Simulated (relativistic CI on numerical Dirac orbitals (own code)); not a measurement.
## Forbidden lines of Cn87+

Calculated at this level of theory: Dirac-Coulomb-Breit CI, orbitals from a KLI potential per configuration, QED by a radiative potential, unscaled Slater integrals (own radial code, finite nucleus).

Configuration list (outside the closed core [Ne]): 3s²3p⁶3d⁷, 3s²3p⁵3d⁸, 3s²3p⁴3d⁹, 3s3p⁶3d⁸, 3p⁶3d⁹, 3s²3p⁶3d⁶4s, 3s3p⁵3d⁹, 3s²3p⁶3d⁶4p, 3s²3p⁶3d⁶4d, 3s²3p⁴3d⁸4s, 3s²3p⁵3d⁷4s, 3s²3p⁶3d⁶4f, 3s²3p⁶3d⁵4s², 3s²3p⁴3d⁸4p, 3s²3p⁵3d⁷4p, 3s²3p⁶3d⁶5s. Levels of other configurations are missing.

```csv
λ vac (nm),Lower,Upper,Type,A (s⁻¹),E lower (eV),E upper (eV)
0.26598,3s²3p⁶3d⁷ ⁴F9/2 [1],3s²3p⁶3d⁶4s ⁶D9/2 [88],E2,5.07e+10,0.00,4661.42
0.26823,3s²3p⁶3d⁷ ²D5/2 [3],3s²3p⁶3d⁶4s ⁶D9/2 [88],E2,9.50e+09,39.11,4661.42
0.29517,3s²3p⁶3d⁷ ⁴F9/2 [1],3s²3p⁶3d⁶4s ⁴P5/2 [67],E2,1.28e+11,0.00,4200.46
0.29520,3s²3p⁶3d⁷ ²D5/2 [3],3s²3p⁶3d⁶4s ⁴P1/2 [69],E2,2.48e+11,39.11,4239.13
0.29597,3s²3p⁶3d⁷ ⁴F9/2 [1],3s²3p⁶3d⁶4s ²F7/2 [66],E2,1.91e+11,0.00,4189.12
0.29642,3s²3p⁶3d⁷ ⁴F9/2 [1],3s²3p⁶3d⁶4s ⁴F9/2 [65],E2,1.25e+11,0.00,4182.75
0.29664,3s²3p⁶3d⁷ ⁴F7/2 [4],3s²3p⁶3d⁶4s ⁶D7/2 [89],E2,1.49e+10,482.66,4662.29
0.29665,3s²3p⁶3d⁷ ²P3/2 [2],3s²3p⁶3d⁶4s ²D3/2 [68],E2,2.12e+11,24.55,4204.09
0.29670,3s²3p⁶3d⁷ ⁴F7/2 [4],3s²3p⁶3d⁶4s ⁶D9/2 [88],E2,2.83e+10,482.66,4661.42
0.29690,3s²3p⁶3d⁷ ²P3/2 [2],3s²3p⁶3d⁶4s ⁴P5/2 [67],E2,2.59e+10,24.55,4200.46
0.29720,3s²3p⁶3d⁷ ⁴F9/2 [5],3s²3p⁶3d⁶4s ⁶D7/2 [89],E2,1.47e+10,490.58,4662.29
0.29726,3s²3p⁶3d⁷ ⁴F9/2 [5],3s²3p⁶3d⁶4s ⁶D9/2 [88],E2,3.06e+10,490.58,4661.42
0.29768,3s²3p⁶3d⁷ ²D5/2 [3],3s²3p⁶3d⁶4s ²D3/2 [68],E2,8.93e+10,39.11,4204.09
0.29771,3s²3p⁶3d⁷ ²P3/2 [2],3s²3p⁶3d⁶4s ²F7/2 [66],E2,4.95e+10,24.55,4189.12
0.29794,3s²3p⁶3d⁷ ²D5/2 [3],3s²3p⁶3d⁶4s ⁴P5/2 [67],E2,2.92e+10,39.11,4200.46
0.29828,3s²3p⁶3d⁷ ⁴P5/2 [8],3s²3p⁶3d⁶4s ⁶D7/2 [89],E2,3.91e+10,505.62,4662.29
0.29834,3s²3p⁶3d⁷ ⁴P5/2 [8],3s²3p⁶3d⁶4s ⁶D9/2 [88],E2,5.89e+09,505.62,4661.42
0.29876,3s²3p⁶3d⁷ ²D5/2 [3],3s²3p⁶3d⁶4s ²F7/2 [66],E2,1.05e+11,39.11,4189.12
0.29922,3s²3p⁶3d⁷ ²D5/2 [3],3s²3p⁶3d⁶4s ⁴F9/2 [65],E2,1.04e+10,39.11,4182.75
2.5688,3s²3p⁶3d⁷ ⁴F9/2 [1],3s²3p⁶3d⁷ ⁴F7/2 [4],M1,1.30e+09,0.00,482.66
```

Terms are leading LS components. Brackets give the number of a level in order of energy, since labels repeat. The list gives strong lines, with weight on those to low levels, among the lowest 200 of 2739 levels, so that lines to higher ones, which can be the strongest, are missing. Levels whose partners in the same complex of configurations lie outside the list can be far off, and so can their lines. Rates are taken at the computed energies, electric ones in the length gauge.

At this charge energies of transitions that change n are usually good to better than 1 %, and those within a shell (Δn = 0) to a few per cent.

LS names give the leading component of a level, which can be under half, so a name can repeat, a term be missing and a line seem to break the LS rules.

Time and hardware: the run behind this needed 2.3 s of wall time on one thread (processor not recorded).
